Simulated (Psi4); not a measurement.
BaF2, charge +1, quartet, at a GFN2-xTB geometry of the parent state (such geometries of metal compounds can be far from the true shape) (a state made from the parent by changing its charge; the spin is typed, not shown lowest) (core potentials on Ba).

Psi4 was given this input:
```
memory 2 GB

molecule {
1 4
Ba    0.18650156    0.20127267    0.18654445
F    -0.80048008    0.58592680   -1.66796607
F    -0.35997410   -1.83829010    0.50724504
}

set {
  basis def2-sv(p)
  reference uks
}

energy('pbe')
print_variables()
```

Q: What does this run give for the total energy, nuclear repulsion energy?

A: 
The total energy is -224.286629 Ha and the nuclear repulsion energy is 57.6409 Eh.

These values belong to the state on which the SCF converged, which isn't shown to be the lowest.
